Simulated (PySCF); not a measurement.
Isomers of C6H9N3.

All values: PBE0/pcSseg-1 (PySCF) at GFN2-xTB geometries, gas phase, one conformer each.

Problem. Rank by dipole moment, highest first.
A. `[CH3:1][CH2:2][c:3]1[n:4][cH:5][c:6]([CH3:7])[n:8][n:9]1` with C1–C2–C3–N4 89°
B. `[CH2:1]=[CH:2][n:3]1[n:4][n:5][cH:6][c:7]1[CH2:8][CH3:9]` with C1–C2–N3–N4 0°, C6–C7–C8–C9 -96°
C. `[CH3:1][CH2:2][c:3]1[cH:4][n:5][n:6][c:7]([CH3:8])[n:9]1` with C1–C2–C3–C4 -85°
D. `[cH:1]1[cH:2][n:3]([CH:4]2[CH2:5][CH2:6][CH2:7]2)[n:8][n:9]1` with C2–N3–C4–C5 -128°, N3–C4–C5–C6 -131°, C4–C5–C6–C7 13°, C5–C6–C7–C4 -13°, N3–C4–C7–C6 131°
E. `[CH3:1][CH2:2][c:3]1[n:4][cH:5][n:6][c:7]([CH3:8])[n:9]1` with C1–C2–C3–N4 89°
F. `[CH2:1]=[CH:2][c:3]1[n:4][n:5][n:6]([CH3:7])[c:8]1[CH3:9]` with C1–C2–C3–N4 -2°

Solution. F (5.06 D), B (4.75 D), D (4.44 D), C (3.18 D), A (2.49 D), E (0.78 D).

Problem. Rank by the lowest Hirshfeld charge on any atom, highest value first.
A. `[CH3:1][c:2]1[cH:3][n:4]([CH:5]2[CH2:6][CH2:7]2)[n:8][n:9]1` with C3–N4–C5–C6 -146°
B. `[CH2:1]=[CH:2][CH2:3][n:4]1[cH:5][n:6][n:7][c:8]1[CH3:9]` with C1–C2–C3–N4 125°, C2–C3–N4–C5 99°
C. `[CH2:1]=[CH:2][c:3]1[cH:4][n:5][n:6]([CH2:7][CH3:8])[n:9]1` with C1–C2–C3–C4 1°, N5–N6–C7–C8 86°

Solution. C (-0.133 e), A (-0.148 e), B (-0.172 e).

Problem. Rank by HOMO–LUMO gap, lowest first.
A. `[CH2:1]=[CH:2][CH2:3][n:4]1[cH:5][n:6][n:7][c:8]1[CH3:9]` with C1–C2–C3–N4 125°, C2–C3–N4–C5 99°
B. `[CH2:1]=[CH:2][c:3]1[c:4]([CH3:5])[n:6][n:7][n:8]1[CH3:9]` with C1–C2–C3–C4 3°
C. `[CH2:1]=[CH:2][c:3]1[cH:4][n:5][n:6]([CH2:7][CH3:8])[n:9]1` with C1–C2–C3–C4 1°, N5–N6–C7–C8 86°
D. `[CH3:1][CH2:2][c:3]1[n:4][cH:5][c:6]([CH3:7])[n:8][n:9]1` with C1–C2–C3–N4 89°
E. `[CH2:1]=[CH:2][n:3]1[n:4][c:5]([CH3:6])[c:7]([CH3:8])[n:9]1` with C1–C2–N3–N4 180°
F. `[cH:1]1[cH:2][n:3]([CH:4]2[CH2:5][CH2:6][CH2:7]2)[n:8][n:9]1` with C2–N3–C4–C5 -128°, N3–C4–C5–C6 -131°, C4–C5–C6–C7 13°, C5–C6–C7–C4 -13°, N3–C4–C7–C6 131°

Solution. D (4.80 eV), B (5.52 eV), E (5.78 eV), C (6.10 eV), A (6.54 eV), F (7.49 eV).

All values together:

```csv
SMILES,μ (D),HOMO (eV),LUMO (eV),lowest IAO charge (e),highest IAO charge (e),lowest Hirshfeld charge (e),highest Hirshfeld charge (e)
CCc1ncc(C)nn1,2.49,-6.62,-1.81,-0.439 (C),+0.237 (C),-0.146 (N),+0.123 (C)
CCc1cnnc(C)n1,3.18,-6.59,-1.73,-0.440 (C),+0.250 (C),-0.147 (N),+0.126 (C)
C=CCn1cnnc1C,6.30,-7.00,-0.46,-0.444 (C),+0.181 (H),-0.172 (N),+0.087 (C)
C=Cn1nnc(C)c1C,4.56,-6.85,-1.04,-0.437 (C),+0.180 (H),-0.139 (N),+0.060 (H)
C=Cc1c(C)nnn1C,4.31,-6.64,-1.12,-0.435 (C),+0.186 (H),-0.149 (N),+0.065 (H)
C=Cc1cnn(CC)n1,0.75,-6.75,-0.65,-0.427 (C),+0.170 (H),-0.133 (N),+0.101 (N)
c1cn(C2CCC2)nn1,4.44,-7.48,0.01,-0.272 (C),+0.173 (H),-0.146 (N),+0.067 (H)
Cc1cn(C2CC2)nn1,4.30,-7.00,0.06,-0.436 (C),+0.173 (H),-0.148 (N),+0.065 (H)
C=Cc1nnn(C)c1C,5.06,-6.40,-0.33,-0.434 (C),+0.185 (H),-0.133 (N),+0.065 (H)
C=Cn1nc(C)c(C)n1,1.36,-6.59,-0.82,-0.437 (C),+0.178 (H),-0.137 (N),+0.089 (N)
C=Cn1nncc1CC,4.75,-7.17,-1.08,-0.414 (C),+0.181 (H),-0.137 (N),+0.061 (H)
CCc1ncnc(C)n1,0.78,-7.63,-1.22,-0.443 (C),+0.296 (C),-0.178 (N),+0.146 (C)
```

Conformers: `[CH3:1][CH2:2][c:3]1[n:4][cH:5][c:6]([CH3:7])[n:8][n:9]1` with C1–C2–C3–N4 89°; `[CH3:1][CH2:2][c:3]1[cH:4][n:5][n:6][c:7]([CH3:8])[n:9]1` with C1–C2–C3–C4 -85°; `[CH2:1]=[CH:2][CH2:3][n:4]1[cH:5][n:6][n:7][c:8]1[CH3:9]` with C1–C2–C3–N4 125°, C2–C3–N4–C5 99°; `[CH2:1]=[CH:2][n:3]1[n:4][n:5][c:6]([CH3:7])[c:8]1[CH3:9]` with C1–C2–N3–N4 0°; `[CH2:1]=[CH:2][c:3]1[c:4]([CH3:5])[n:6][n:7][n:8]1[CH3:9]` with C1–C2–C3–C4 3°; `[CH2:1]=[CH:2][c:3]1[cH:4][n:5][n:6]([CH2:7][CH3:8])[n:9]1` with C1–C2–C3–C4 1°, N5–N6–C7–C8 86°; `[cH:1]1[cH:2][n:3]([CH:4]2[CH2:5][CH2:6][CH2:7]2)[n:8][n:9]1` with C2–N3–C4–C5 -128°, N3–C4–C5–C6 -131°, C4–C5–C6–C7 13°, C5–C6–C7–C4 -13°, N3–C4–C7–C6 131°; `[CH3:1][c:2]1[cH:3][n:4]([CH:5]2[CH2:6][CH2:7]2)[n:8][n:9]1` with C3–N4–C5–C6 -146°; `[CH2:1]=[CH:2][c:3]1[n:4][n:5][n:6]([CH3:7])[c:8]1[CH3:9]` with C1–C2–C3–N4 -2°; `[CH2:1]=[CH:2][n:3]1[n:4][c:5]([CH3:6])[c:7]([CH3:8])[n:9]1` with C1–C2–N3–N4 180°; `[CH2:1]=[CH:2][n:3]1[n:4][n:5][cH:6][c:7]1[CH2:8][CH3:9]` with C1–C2–N3–N4 0°, C6–C7–C8–C9 -96°; `[CH3:1][CH2:2][c:3]1[n:4][cH:5][n:6][c:7]([CH3:8])[n:9]1` with C1–C2–C3–N4 89°.

Timing: 12 timed runs behind this (PBE0/pcSseg-1 NMR shielding; inputs of 18 atoms) took 24 to 94 s of wall time each (median 35 s), on one thread of various Arm Neoverse processors (where recorded). Some hosts were shared, so the times are rough.
